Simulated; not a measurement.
The neptunium ion Np44+, configuration [Kr] 4d10 4f3.

Calculated with a radial shooting solver on a logarithmic mesh with Libxc functionals: Dirac Kohn-Sham, exchange-only PBE, spin-unpolarised, spherical densities, finite nucleus; open shells fill j = l - 1/2 first; Fermi nuclear charge, rms radius 5.7436 fm.

Energy parts (Ry):
| part | energy |
|---|---|
| total | -55301.0505 |
| kinetic | 68540.4937 |
| electron-nucleus | -136100.4306 |
| Hartree | 13071.0114 |
| exchange | -812.1250 |

Orbitals (lengths in bohr, moments of r in powers of bohr; <r^-3> diverges for s and p1/2; r(max) is where P^2 peaks):
orbital,occ.,eigenvalue (Ry),<r^-3>,r(max)
1s1/2,2,-8867.638,-,0.007972
2s1/2,2,-1777.098,-,0.04778
2p1/2,2,-1720.989,-,0.03397
2p3/2,4,-1424.097,36760,0.04303
3s1/2,2,-553.1604,-,0.1346
3p1/2,2,-527.5364,-,0.1245
3p3/2,4,-458.0989,9302,0.1422
3d3/2,4,-417.4306,1652,0.1093
3d5/2,6,-403.3959,1265,0.1140
4s1/2,2,-232.6249,-,0.2920
4p1/2,2,-221.0362,-,0.2868
4p3/2,4,-200.1058,2890,0.3172
4d3/2,4,-181.8459,503.4,0.3015
4d5/2,6,-177.7225,378.7,0.3097
4f5/2,3,-155.2696,101.9,0.2530
4f7/2,0,-154.0379,95.82,0.2563

The highest occupied level is 4f5/2 at -2112.6 eV. Summed over all electrons, <r^2> = 2.791 bohr^2, which gives a Langevin (diamagnetic) susceptibility term of -2.21 x 10^-6 cm^3/mol. The electron density at the nucleus is 6.745e+06 e/bohr^3. For comparison, the ionisation energy in NIST's Atomic Spectra Database is 2140 eV (theoretical). In exact Kohn-Sham theory the highest level is minus the ionisation energy; the functional's error, spin-orbit coupling or QED terms that a run lacks, the filling of open shells and the uncertainty of a tabulated value can all part the two. The density falls to 0.001 e/bohr^3 at r = 0.93 bohr.

Beside tabulated values, note that spin-unpolarised runs miss the spin-polarisation part of the exchange energy of open shells.

Time and hardware: the run behind this needed 0.1 s (wall time) on one thread (processor not recorded).
